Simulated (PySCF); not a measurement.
**$^{29}$Si chemical shifts**

- shielding tensors at PBE0/pcSseg-1 (GIAO)
- GFN2-xTB structure
- run in PySCF
- one conformer, non-relativistic Hamiltonian, no solvent, averaged over atoms made equivalent by symmetry, fast rotation or ring inversion

Shieldings were converted by a linear fit to measured shifts: $^{29}$Si: δ = 279.94 − 0.822σ (rms 8.9 ppm, 72 shifts, 25.8 ppm with the 6 outliers that the fit left out vs TMS, solution or neat liquid). A few per cent of atoms miss by over 2 rms, more outside the fitted compound classes.

(1) Give the $^{29}$Si shifts of `N[Si](F)([SiH3])[SiH3]`, `[SiH3]N[SiH2]C(Cl)(Cl)Cl`, `CC(=O)N1[SiH2]N[SiH2]N[SiH2]1`.

(2) Order these by $^{29}$Si shift, lowest first.
A. CS[Si@@H](Cl)C1=C(Cl)CC1
B. C[Si@](F)(Cl)C(F)F
C. O=Cc1cpcc([SiH3])c1
D. CS[Si](SC)(SC)SC
E. CO/C=C\O[Si@@H](Cl)CCl
F. P[Si](P)(Cl)CC1CCC1

Answers

(1) 
| compound | environment | δ (ppm) |
| --- | --- | --- |
| [NH2:1][Si:2]([F:3])([SiH3:4])[SiH3:5] | Si2: silicon bonded to F, N, 2 Si | 30.6 |
| [NH2:1][Si:2]([F:3])([SiH3:4])[SiH3:5] | Si4/5: silicon bonded to Si, 3 H (×2) | -105.8 |
| [SiH3:1][NH:2][SiH2:3][C:4]([Cl:5])([Cl:6])[Cl:7] | Si3: silicon bonded to C, N, 2 H | -24.5 |
| [SiH3:1][NH:2][SiH2:3][C:4]([Cl:5])([Cl:6])[Cl:7] | Si1: silicon bonded to N, 3 H | -52.7 |
| [CH3:1][C:2](=[O:3])[N:4]1[SiH2:5][NH:6][SiH2:7][NH:8][SiH2:9]1 | Si7: silicon bonded to 2 N, 2 H, in a 6-membered ring | -36.7 |
| [CH3:1][C:2](=[O:3])[N:4]1[SiH2:5][NH:6][SiH2:7][NH:8][SiH2:9]1 | Si5/9: silicon bonded to 2 N, 2 H, in a 6-membered ring (×2) | -46.9 |

(2) C (-57.9 ppm, silicon bonded to C, 3 H), E (-24.7 ppm, silicon bonded to C, Cl, O, H), A (-12.1 ppm, silicon bonded to C, Cl, S, H), B (3.2 ppm, silicon bonded to 2 C, Cl, F), F (32.9 ppm, silicon bonded to C, Cl, 2 P), D (47.5 ppm, silicon bonded to 4 S).

Timing: 9 timed runs behind this (PBE0/pcSseg-1 NMR shielding; inputs of 11 to 22 atoms) needed 9.4 s to 3 min of wall time each (median 86 s), on one thread of various AMD EPYC, Arm Neoverse and Intel Xeon processors (where recorded). Some hosts were shared, so the times are rough.
